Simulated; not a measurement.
```yaml
crystal:
  periodic: [false, false, false]
  atoms:
    - {symbol: O, position_ang: [3.741380, -0.253572, -1.210132]}
    - {symbol: C, position_ang: [2.743302, -0.437090, -0.722206]}
    - {symbol: N, position_ang: [1.596154, -0.692210, -0.180325]}
    - {symbol: Sn, position_ang: [-0.032824, 0.208488, -0.185265]}
    - {symbol: F, position_ang: [-0.567216, 0.642019, -1.800293]}
    - {symbol: F, position_ang: [0.212223, 1.963573, 0.630670]}
    - {symbol: N, position_ang: [-1.302554, -0.924296, 0.927833]}
    - {symbol: C, position_ang: [-2.493425, -0.599040, 1.185403]}
    - {symbol: O, position_ang: [-3.569246, -0.619689, 1.621465]}
basis:
  gaussian: {orbitals: def2-TZVP}
magnetization: {spin_polarized: true, initial_magnetization: 2}
hamiltonian: {xc: {name: BHLYP}, dispersion: d4}
relax: {f_tol: 0.001, max_steps: 3}
output: {forces: true}
```

```sh
$ dft run in.yaml --threads 8 --pin off --events-out ev --progress --plain --max-ram 18278MiB
```

Q: How does the program answer? (Best estimate.)

A: the program gave: The calculation stopped without meeting its thresholds.
```
Functional definition: BHLYP
1968 factors; their error is unknown
mean field evaluation 1: about -20396.4465 eV, gradient 5.4e1 eV
mean field evaluation 2: about -20385.7207 eV, gradient 7.5e1 eV
mean field evaluation 4: about -20405.7890 eV, gradient 3.9e0 eV
mean field evaluation 8: about -20406.1322 eV, gradient 1.2e0 eV
mean field evaluation 16: about -20406.7079 eV, gradient 1.9e-3 eV
mean field -20406.70788306 eV, -749.9326825390 hartree, gradient 3.0e-6 eV, S^2 2.038486; 6 other end points of the search recorded, 0 dependent functions left out
reference -20406.70809187 eV, -749.9326902126 hartree; 42, 40 occupied and 256, 258 virtual orbitals, 1968 factors
relax step   1: F+E_penalty+E_count = -20407.05116219 eV  Δ(F+E_penalty+E_count) = +0.000e0 eV  max|allowed force component| = 8.441e0 eV/Å  Δτ_max = 0.0000 Å  (175 SCF iters, accepted)
1968 factors; their error is unknown
mean field -20408.00310219 eV, -749.9802809640 hartree, gradient 5.9e-6 eV, S^2 2.044604; 0 other end points of the search recorded, 0 dependent functions left out
reference -20408.00330868 eV, -749.9802885525 hartree; 42, 40 occupied and 256, 258 virtual orbitals, 1968 factors
relax step   2: F+E_penalty+E_count = -20408.34107312 eV  Δ(F+E_penalty+E_count) = -1.290e0 eV  max|allowed force component| = 4.063e0 eV/Å  Δτ_max = 0.1093 Å  (85 SCF iters, accepted)
1968 factors; their error is unknown
mean field evaluation 64: about -20408.6260 eV, gradient 6.5e-5 eV
mean field -20408.62603476 eV, -750.0031733139 hartree, gradient 2.7e-6 eV, S^2 2.051004; 0 other end points of the search recorded, 0 dependent functions left out
reference -20408.62623678 eV, -750.0031807379 hartree; 42, 40 occupied and 256, 258 virtual orbitals, 1968 factors
relax step   3: F+E_penalty+E_count = -20408.96348291 eV  Δ(F+E_penalty+E_count) = -6.224e-1 eV  max|allowed force component| = 3.697e0 eV/Å  Δτ_max = 0.1652 Å  (80 SCF iters, accepted)
Error: geometry relaxation did not converge after 3 steps: max|allowed force component| = 3.70e0 eV/Å (threshold 1.0e-3). Raise `relax.max_steps` over both its present limit and 3, loosen `relax.f_tol`, or start from a geometry closer to equilibrium. Where this run's directory can be resumed (`checkpoint.write`), a resume goes on for up to `relax.max_steps` more
```
